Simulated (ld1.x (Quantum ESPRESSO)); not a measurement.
# Building the PAW potential for V (Z = 23) (PBE, scalar-relativistic).

V, PAW, made with ld1.x (Quantum ESPRESSO) 7.5 (PBE, scalar-relativistic). Core [Ne], reference 3s2 3p6 3d3 4s2 4p0. Waves: 3s (bound): rcut 1.50, rcutus 1.90 bohr; 4s (bound): rcut 1.50, rcutus 1.90 bohr; 3p (bound): rcut 1.50, rcutus 1.85 bohr; 4p (bound, empty): rcut 1.50, rcutus 1.85 bohr; 3d (bound): rcut 0.85, rcutus 1.15 bohr; 3d channel at 1.55 Ry: rcut 0.85, rcutus 1.15 bohr. Local part: all-electron potential smoothed inside 0.90 bohr (lloc = -1). Core correction: Bessel-smoothed model core inside 0.80 bohr. Augmentation charge: PSQ, inside the norm-conserving radii.

All-electron outer shells of the reference configuration (PBE, scalar-relativistic, ld1.x):

| shell | level (eV) | outermost node (bohr) | outermost maximum (bohr) |
| --- | --- | --- | --- |
| 2s | -602.64 | 0.09 | 0.26 |
| 2p | -503.16 | – | 0.21 |
| 3s | -70.24 | 0.38 | 0.82 |
| 3p | -44.04 | 0.35 | 0.84 |
| 3d | -5.16 | – | 0.90 |
| 4s | -4.70 | 1.17 | 2.76 |
| 4p | -1.44 | 1.30 | 3.63 |

(1) Is the overlap operator S = 1 + Σ q|β⟩⟨β| positive definite (Bessel basis up to 400 Ry)?

## Answers

(1) No: its lowest eigenvalue is -1.085, in the p channel, so the generalised eigenproblem breaks down once the basis is large enough.

Its largest configuration-test error is +2.6 meV (3s2 3p6 3d3 4s1 4p0). Test run stopped at test 2 of 7 (negative rho).

The ghost test of this file was not conclusive. Its overlap operator is not positive definite in a basis up to 400 Ry (lowest eigenvalue s -0.16, p -1.09), so the file is unfit for use: the generalised eigenproblem breaks down once the basis is large enough, and its test numbers describe a broken file.

The run behind this took 3.3 s of wall time on one thread (processor not recorded).
